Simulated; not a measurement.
Born–Oppenheimer molecular dynamics of ClH5Sn (7 atoms, charge 0, multiplicity 1). It starts at the highest image of a converged band. Of that band: A vibrational analysis at the climbing image gives 2 clearly imaginary modes (938i, 129i cm⁻¹): a point of higher order, so a lower path passes nearby.

These are results of RKS PBE-D4/def2-TZVP, not measurements.

```json
{
  "ensemble": "NVE (velocity Verlet)",
  "time step": "0.5 fs",
  "steps asked": "200",
  "starting velocities drawn for": "300 K",
  "seed": "11250"
}
```

First frame:

```xyz
7
Properties=species:S:1:pos:R:3
Sn -0.238 0.000 -0.179
Cl -0.045 0.000 2.690
H 1.459 0.000 0.052
H -0.756 1.452 -0.937
H -0.756 -1.452 -0.937
H -1.879 0.000 0.907
H -1.341 0.000 1.720
```

Q: What does the run give?

A: The run went to its last step.

```
steps done                                               : 200
time covered                                             : 100 fs
mean temperature over the second half                    : 1473 K
spread of the potential energy over the second half      : 16.2 meV per atom
mean potential energy of the second half above the start : -108.3 meV per atom
```

The conserved energy stayed within 0.13 meV per atom of its start (net change -0.01 meV per atom), so the integration is sound. The kinetic energy rose, since the run started high on the potential surface and went downhill. It ends in pieces (ClH + H4Sn), so much of that is their flight and rotation, not heat. A run of 0.1 ps of so small a system gives no equilibrium averages. The orbitals stay closed-shell, which can raise the energy where a bond breaks towards radicals; this wasn't checked here.

Q: What happens to the structure?

A: Between its relaxed ends the band would form Sn1–H6, Cl2–H7 and break Sn1–Cl2, H6–H7. These pairs go: Sn1–H6 1.97 → 1.82 Å, Cl2–H7 1.62 → 1.30 Å, Sn1–Cl2 2.87 → 4.00 Å, H6–H7 0.98 → 5.12 Å. In the last frame they stand as after the step (other bonds may differ from the relaxed reactants and products). It ends as ClH + H4Sn. Pairs count as bonded within 1.25 times the sum of covalent radii (0.12 Å more for H–H). This is one draw of velocities; another would differ in detail.

Q: How do temperature and energy run in time?

A: 
```
time (fs)  T (K)  potential energy less start (eV)  conserved less start (meV/atom)
        0    300                             0.000                             0.00
        8    188                             0.072                             0.02
       16    182                             0.077                             0.05
       24    265                             0.023                             0.07
       32    417                            -0.075                             0.11
       40    891                            -0.382                             0.05
       48   1088                            -0.509                            -0.01
       56   1214                            -0.590                             0.04
       64   1489                            -0.769                             0.01
       72   1610                            -0.847                             0.02
       80   1459                            -0.748                             0.09
       88   1563                            -0.816                            -0.01
       96   1619                            -0.852                             0.06
```

Run time: 2.8 min on 4 threads of Arm Neoverse V1, on a shared host, peak memory 0.19 GiB.
